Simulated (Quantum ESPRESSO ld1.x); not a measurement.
Input (ld1.x (Quantum ESPRESSO 7.5)):

```
 &input
    atom='Ra',
    iswitch=1,
    rel=1,
    lsd=1,
    dft='SLA-VWN',
    config='[Rn] 7s1 6d0 7p0',
    verbosity='high',
    prefix='ld1',
    max_out_wfc=37,
    file_charge='ld1.rho',
 /
```

Output (excerpt):

```
     Program LD1 v.7.5 starts

     --------------------------- All-electron run ----------------------------

     scalar relativistic calculation

     atomic number is 88.00
     dft =SLA-VWN   lsd =1 sic =0 latt =0  beta=0.20 tr2=1.0E-14
     Exchange-correlation= SLA-VWN
                           (   1   2   0   0   0   0   0)
     mesh =2137 r(mesh) = 100.55081 a.u. xmin = -8.00 dx = 0.00800
     1 Ry =  13.60569312 eV, c = 137.03599908

     n l     nl                  e(Ry)          e(Ha)          e(eV)
     1 0     1S 1( 1.00)   -7656.427515275   -3828.213757637-104171.0031913
     2 0     2S 1( 1.00)   -1407.512063902    -703.756031951 -19150.1772084
     2 1     2P 1( 3.00)   -1185.917113036    -592.958556518 -16135.2243093
     3 0     3S 1( 1.00)    -349.431319588    -174.715659794  -4754.2553019
     3 1     3P 1( 3.00)    -287.217606664    -143.608803332  -3907.7946158
     4 0     4S 1( 1.00)     -85.985472883     -42.992736442  -1169.8919571
     4 1     4P 1( 3.00)     -65.635141531     -32.817570766   -893.0115938
     3 2     3D 1( 5.00)    -229.582935060    -114.791467530  -3123.6349607
     5 0     5S 1( 1.00)     -18.252734270      -9.126367135   -248.3411011
     5 1     5P 1( 3.00)     -12.155858162      -6.077929081   -165.3888758
     4 2     4D 1( 5.00)     -43.940791949     -21.970395975   -597.8449308
     6 0     6S 1( 1.00)      -3.009118778      -1.504559389    -40.9411467
     5 2     5D 1( 5.00)      -5.514992486      -2.757496243    -75.0352953
     4 3     4F 1( 7.00)     -20.475589969     -10.237794984   -278.5845936
     6 1     6P 1( 3.00)      -1.647506312      -0.823753156    -22.4154653
     7 0     7S 1( 1.00)      -0.602159646      -0.301079823     -8.1927994
     6 2     6D 1( 0.00)      -0.478657560      -0.239328780     -6.5124679
     7 1     7P 1( 0.00)      -0.364406675      -0.182203337     -4.9580054
     1 0     1S 2( 1.00)   -7656.426979273   -3828.213489637-104170.9958986
     2 0     2S 2( 1.00)   -1407.511770466    -703.755885233 -19150.1732160
     2 1     2P 2( 3.00)   -1185.916855147    -592.958427573 -16135.2208005
     3 0     3S 2( 1.00)    -349.431025604    -174.715512802  -4754.2513020
     3 1     3P 2( 3.00)    -287.217318039    -143.608659019  -3907.7906888
     4 0     4S 2( 1.00)     -85.985036240     -42.992518120  -1169.8860163
     4 1     4P 2( 3.00)     -65.634661761     -32.817330881   -893.0050662
     3 2     3D 2( 5.00)    -229.582657725    -114.791328863  -3123.6311874
     5 0     5S 2( 1.00)     -18.251696108      -9.125848054   -248.3269762
     5 1     5P 2( 3.00)     -12.154532089      -6.077266045   -165.3708337
     4 2     4D 2( 5.00)     -43.940266795     -21.970133398   -597.8377858
     6 0     6S 2( 1.00)      -3.005037667      -1.502518834    -40.8856203
     5 2     5D 2( 5.00)      -5.513009502      -2.756504751    -75.0083155
     4 3     4F 2( 7.00)     -20.475050029     -10.237525014   -278.5772474
     6 1     6P 2( 3.00)      -1.638060509      -0.819030255    -22.2869486
     7 0     7S 2( 0.00)      -0.558559260      -0.279279630     -7.5995859
     6 2     6D 2( 0.00)      -0.444407095      -0.222203548     -6.0464666
     7 1     7P 2( 0.00)      -0.330585428      -0.165292714     -4.4978439

     final scf error:  6.6E-15 reached in  25 iterations

     Etot =  -49922.727329 Ry,  -24961.363665 Ha, -679233.307907 eV
     Total magnetization:    1.00 Bohr mag.

     Ekin =   57746.979296 Ry,   28873.489648 Ha,  785687.679077 eV
     Encl = -125588.954173 Ry,  -62794.477086 Ha,-1708724.770116 eV
     Eh   =   18766.189363 Ry,    9383.094681 Ha,  255327.013555 eV
     Exc  =    -846.941815 Ry,    -423.470907 Ha,  -11523.230424 eV
```

Run on one thread of a shared host, so times are rough (Intel(R) Xeon(R) Processor @ 2.60GHz): 0.64 s of CPU time, 2 s wall, 25 iterations on 2137 mesh points.
